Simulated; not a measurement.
A geometry optimisation was started from the structure below. [TaH4]+, start shape: tetrahedral.

```xyz
5

Ta     0.0000     0.0000     0.0000
H      0.0000     0.0000     2.0050
H      1.8903     0.0000    -0.6683
H     -0.9452     1.6371    -0.6683
H     -0.9452    -1.6371    -0.6683
```
Charge +1, spin multiplicity 1.

The numbers are results of Hartree-Fock/def2-TZVP with def2 ECPs, restricted as run, not measurements.

After 5 energy evaluations the energy has fallen by 1.83 eV and the intended bonds are there, in a shape that is tetrahedral. The end point (Td): minimum.

Final distances Ta1–H2 1.732 Å, Ta1–H3 1.732 Å, Ta1–H4 1.732 Å, Ta1–H5 1.732 Å; angles at Ta1 109, 109, 109, 109, 109, 109°.

Spin–orbit coupling is left out, which matters for heavy atoms. Bonds are judged by distance (1.2 times the sum of covalent radii, 1.32 for bridging hydrogen, 1.5 where pieces are held stiffly; atoms across a flat four-ring of two O, N, S or halogen bridges, and doubly bridged s-block atoms, are not joined).
